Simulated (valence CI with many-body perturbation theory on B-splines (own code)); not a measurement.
Values are calculated unless marked as measured or tabulated.
From CI to CI+MBPT in Bh102+

Level of theory: valence CI with perturbative core correlation (CI+MBPT): three valence electrons over a frozen Dirac-Fock core [He], radial functions for each j: 11 s, 11 p, 9 d, 7 f, 5 g, 2 h, 1 i, with the one-electron correlation potential Σ1, the two-electron term Σ2, the three-electron term Σ3, Breit, model QED; selected CI, second order for the rest (own B-spline code, finite nucleus).

No measured spectrum was set against this ion. As an estimate, large intervals hold to a few tenths of a per cent, small ones and those within an open d or f shell to about a per cent.

Each rung adds one term. CI alone is the Dirac-Coulomb CI over the frozen core; QED comes last and gives the full result, which names the levels. Energies are above (2s^2 2p1/2) J=1/2 on the same rung, in Ry.

Levels are named by their leading jj configuration (3d3/2^4 stands for four electrons in 3d with j = 3/2), which in mixed levels can hold well under half, so a name can repeat and another be missing. Letters in brackets count levels of one name in rising energy.

```tsv
Level	CI alone	Σ1	Σ2	Σ3	Breit	QED	Full
(2s 2p1/2^2) J=1/2	36.4	-0.06	-0.04	0.00	+6.37	-5.09	37.6
(2s^2 2p3/2) J=3/2	660.5	+0.06	-0.01	-0.01	-7.50	-0.22	652.8
(2s 2p1/2 2p3/2) J=3/2 [a]	685.6	0.00	-0.02	-0.01	-2.17	-5.24	678.1
(2s 2p1/2 2p3/2) J=5/2	691.3	0.00	-0.03	-0.01	-5.11	-5.24	680.9
(2s 2p1/2 2p3/2) J=3/2 [b]	699.8	0.00	-0.04	-0.01	-3.33	-5.25	691.2
(2s 2p1/2 2p3/2) J=1/2	698.9	0.00	-0.04	-0.01	-2.11	-5.25	691.5
(2p1/2^2 2p3/2) J=3/2	736.0	-0.06	-0.08	-0.01	+3.47	-10.26	729.1
(2s 2p3/2^2) J=5/2	1349.6	+0.06	-0.02	-0.01	-11.29	-5.40	1332.9
(2s 2p3/2^2) J=1/2	1360.9	+0.06	-0.02	-0.01	-8.55	-5.41	1347.0
(2s 2p3/2^2) J=3/2	1362.5	+0.06	-0.04	-0.01	-9.95	-5.41	1347.1
(2p1/2 2p3/2^2) J=3/2	1390.3	0.00	-0.05	-0.01	-4.79	-10.53	1374.9
(2p1/2 2p3/2^2) J=5/2	1393.7	0.00	-0.05	-0.01	-7.18	-10.52	1375.9
(2p1/2 2p3/2^2) J=1/2	1398.5	0.00	-0.05	-0.01	-4.02	-10.53	1383.9
(2s^2 3s) J=1/2	2000.1	+0.08	-0.01	-0.01	-8.59	+0.40	1992.0
(2s^2 3p1/2) J=1/2	2011.6	+0.06	-0.01	-0.01	-7.09	-1.20	2003.3
(2s 2p1/2 3s) J=1/2 [a]	2023.8	+0.02	-0.01	-0.01	-3.40	-4.58	2015.9
(2s 2p1/2 3s) J=3/2	2028.0	+0.02	-0.02	-0.01	-5.17	-4.59	2018.2
(2s 2p1/2 3s) J=1/2 [b]	2032.3	+0.02	-0.02	-0.01	-4.27	-4.58	2023.4
(2s 2p1/2 3p1/2) J=1/2 [a]	2033.1	0.00	-0.01	-0.01	-1.90	-6.14	2025.0
(2s 2p1/2 3p1/2) J=3/2	2037.4	0.00	-0.02	-0.01	-4.00	-6.13	2027.2
(2p3/2^3) J=3/2	2057.8	+0.06	-0.04	-0.01	-12.06	-10.71	2035.0
(2s 2p1/2 3p1/2) J=1/2 [b]	2043.7	0.00	-0.04	-0.01	-2.40	-6.11	2035.2
(2p1/2^2 3s) J=1/2	2066.4	-0.05	-0.06	-0.01	+2.69	-9.60	2059.4
(2p1/2^2 3p1/2) J=1/2	2074.6	-0.06	-0.07	-0.01	+4.08	-11.10	2067.4
(2s^2 3p3/2) J=3/2	2206.6	+0.08	-0.01	-0.01	-9.24	-1.08	2196.3
(2s^2 3d3/2) J=3/2	2213.6	+0.08	-0.01	-0.01	-9.72	-1.40	2202.6
(2s 2p1/2 3p3/2) J=3/2 [a]	2230.0	+0.02	-0.01	-0.01	-3.83	-6.09	2220.1
(2s 2p1/2 3p3/2) J=5/2	2234.6	+0.02	-0.03	-0.01	-5.86	-6.08	2222.6
(2s 2p1/2 3p3/2) J=3/2 [b]	2235.0	+0.02	-0.03	-0.01	-5.43	-6.08	2223.5
(2s 2p1/2 3p3/2) J=1/2	2235.1	+0.02	-0.03	-0.01	-5.16	-6.10	2223.8
(2s 2p1/2 3d3/2) J=3/2 [a]	2235.7	+0.02	-0.01	-0.01	-3.93	-6.39	2225.3
```

The middle columns are the shifts that each term adds.

Q: How does the ionisation energy move along the ladder, and which term matters most?

A: CI alone 47025, + Σ1 47027, + Σ2 47026, + Σ3 47026, + Breit 46890, + QED 46871 eV. The largest step is Breit, -136 eV. NIST lists 46900 ± 500 eV (theoretical).

Run time: the run behind this took 2 min (wall time) on one thread of Arm Neoverse V1. The host was shared with other jobs, which can slow a run.
